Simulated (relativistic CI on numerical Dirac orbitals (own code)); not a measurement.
**Level scheme of Lr XCVI**

Method of calculation: Dirac-Coulomb-Breit CI, orbitals from a KLI potential per configuration, model QED (radiative potential, 1s self-energy scaled to tabulated hydrogen-like ionisation energies), unscaled Slater integrals (own radial code, finite nucleus).

CI space (outside the closed core 1s2): 2s²2p⁴, 2s2p⁵, 2p⁶, 2s²2p³3s, 2s²2p³3p, 2s²2p³3d, 2p⁵3s, 2p⁵3p, 2s2p⁴3s, 2p⁵3d, 2s2p⁴3p, 2s²2p³4s, 2s2p⁴3d, 2s²2p³4p, 2s²2p³4d, 2s²2p³4f, 2s²2p²3s², 2s²2p²3s3p, 2s²2p³5s, 2s²2p²3s3d, 2s²2p³5p, 2s²2p²3p², 2s²2p³5d, 2s²2p³5f, 2s²2p³5g, 2s²2p²3p3d, 2s2p⁴4s, 2s2p³3s², 2s²2p²3d², 2s2p⁴4p, 2s2p⁴4d, 2s2p⁴4f, 2s2p³3s3p, 2s2p³3s3d, 2s2p³3p², 2s2p³3p3d. Levels of other configurations are missing.

The lowest level is 2s²2p⁴ ³P2, with 67 % of that term; Hund's rules for 2s²2p⁴ give ³P with J = 2, in agreement.

```
No.  Configuration  Term  J   E (eV)    %  Next component (%)    jj configuration (%)
  1         2s²2p⁴    ³P  2      0.0   67               33 ¹D           2p3/2^2 (100)
  2         2s²2p⁴    ¹S  0    103.1   66               34 ³P           2p3/2^2 (100)
  3         2s²2p⁴    ³P  1   7023.5  100                         2p1/2 2p3/2^3 (100)
  4         2s²2p⁴    ¹D  2   7037.2   67               33 ³P     2p1/2 2p3/2^3 (100)
  5          2s2p⁵   ³P°  2   7725.3  100                            2s 2p3/2^3 (100)
  6          2s2p⁵   ¹P°  1   7867.3   65              35 ³P°        2s 2p3/2^3 (100)
  7         2s²2p⁴    ³P  0  14145.9   66               34 ¹S           2p3/2^4 (100)
  8          2s2p⁵   ³P°  0  14785.2  100                      2s 2p1/2 2p3/2^4 (100)
  9          2s2p⁵   ³P°  1  14828.8   65              35 ¹P°  2s 2p1/2 2p3/2^4 (100)
 10            2p⁶    ¹S  0  15655.7  100                                closed (100)
 11       2s²2p³3s   ³P°  2  16324.8   50              23 ⁵S°          2p3/2 3s (100)
 12       2s²2p³3s   ¹P°  1  16339.8   33              28 ³D°          2p3/2 3s (100)
 13       2s²2p³3p    ³D  2  16536.7   26               22 ¹D       2p3/2 3p1/2 (100)
 14       2s²2p³3p    ³P  1  16538.0   33               19 ⁵P       2p3/2 3p1/2 (100)
 15       2s²2p³3p    ³D  3  18567.3   51               23 ⁵P       2p3/2 3p3/2 (100)
 16       2s²2p³3p    ³P  1  18569.3   34               29 ¹P       2p3/2 3p3/2 (100)
 17       2s²2p³3p    ³P  2  18616.0   46               22 ¹D       2p3/2 3p3/2 (100)
 18       2s²2p³3p    ³P  0  18660.5   68               32 ¹S       2p3/2 3p3/2 (100)
 19       2s²2p³3d   ³D°  2  18746.0   33              28 ³F°       2p3/2 3d3/2 (100)
 20       2s²2p³3d   ³F°  3  18755.8   27              23 ¹F°       2p3/2 3d3/2 (100)
 21       2s²2p³3d   ³D°  1  18764.3   37              27 ³P°       2p3/2 3d3/2 (100)
 22       2s²2p³3d   ³P°  0  18777.1   66              23 ⁵D°       2p3/2 3d3/2 (100)
 23       2s²2p³3d   ³F°  4  19174.0   52              23 ⁵D°       2p3/2 3d5/2 (100)
 24       2s²2p³3d   ³D°  2  19192.6   34              28 ³P°       2p3/2 3d5/2 (100)
 25       2s²2p³3d   ³D°  3  19213.1   49              21 ¹F°       2p3/2 3d5/2 (100)
 26       2s²2p³3d   ¹P°  1  19236.7   31              30 ³D°       2p3/2 3d5/2 (100)
 27       2s²2p³3s   ⁵S°  2  23339.6   54              36 ³D°  2p1/2 2p3/2^2 3s (100)
 28       2s²2p³3s   ³D°  3  23357.3  100                      2p1/2 2p3/2^2 3s (100)
 29       2s²2p³3s   ³S°  1  23359.0   56              44 ³D°  2p1/2 2p3/2^2 3s (100)
 30       2s²2p³3s   ¹D°  2  23374.3   68              31 ³D°  2p1/2 2p3/2^2 3s (100)
```

Energies count from the lowest computed level; ° marks odd parity. Filled j subshells are mostly left out of the jj labels.

The mean weight of the leading LS term, summed over parents, in these 30 levels is 58 %, and that of the leading jj configuration (from the same eigenvectors) 100 %, so jj coupling describes them better and the LS labels are nominal.

At this charge energies of transitions that change n are usually good to better than 1 %, and those within a shell (Δn = 0) to a few per cent.

LS names give the leading component of a level, which can be under half, so a name can repeat, a term be missing and a line seem to break the LS rules.

The run behind this took 4.1 s of wall time on one thread (processor not recorded).
